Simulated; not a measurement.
W, 74 electrons, occupied as [Xe] 4f14 5d4 6s2. All-electron calculation, scalar-relativistic Kohn-Sham, BLYP, spin-polarised, spherical densities, finite nucleus; open shells are filled with parallel spins first (spin-orbit coupling, left out, can overturn this in heavy ions); Fermi nuclear charge, rms radius 5.3658 fm. Program: a radial shooting solver on a logarithmic mesh with Libxc functionals.

Radial electron density D(r) = 4 pi r^2 rho(r):

| r (bohr) | D(r) (e/bohr) | spin D(r) |
|---|---|---|
| 0.003697 | 46.51 | -0.0000237 |
| 0.005011 | 63.80 | -0.0000515 |
| 0.006845 | 82.22 | -0.000120 |
| 0.009277 | 96.26 | -0.000275 |
| 0.01267 | 101.3 | -0.000605 |
| 0.01718 | 96.02 | -0.00111 |
| 0.02328 | 89.78 | -0.00130 |
| 0.0318 | 98.56 | 0.00153 |
| 0.0431 | 123.3 | 0.0151 |
| 0.05888 | 136.0 | 0.0552 |
| 0.0798 | 116.8 | 0.126 |
| 0.109 | 105.7 | 0.180 |
| 0.1478 | 123.4 | 0.114 |
| 0.2019 | 104.2 | -0.0248 |
| 0.2736 | 65.42 | 0.0815 |
| 0.3737 | 73.26 | 0.333 |
| 0.5065 | 66.59 | 0.129 |
| 0.692 | 34.20 | 0.00261 |
| 0.9378 | 18.89 | 0.921 |
| 1.281 | 11.45 | 2.12 |
| 1.736 | 5.367 | 2.19 |
| 2.372 | 2.464 | 1.35 |
| 3.215 | 1.227 | 0.523 |
| 4.392 | 0.4265 | 0.101 |
| 5.952 | 0.08440 | 0.00558 |
| 8.132 | 0.007068 | -0.000739 |
| 11.02 | 0.0002308 | -0.0000641 |

D(r) has 4 maxima, at r = 0.0124, 0.0566, 0.158, 0.418 bohr, and minima at 0.0238, 0.102, 0.296 bohr, inside which lie 1.90, 11.10, 29.94 electrons.

Time and hardware: the calculation behind this took 0.29 s (wall time) on one thread (processor not recorded).
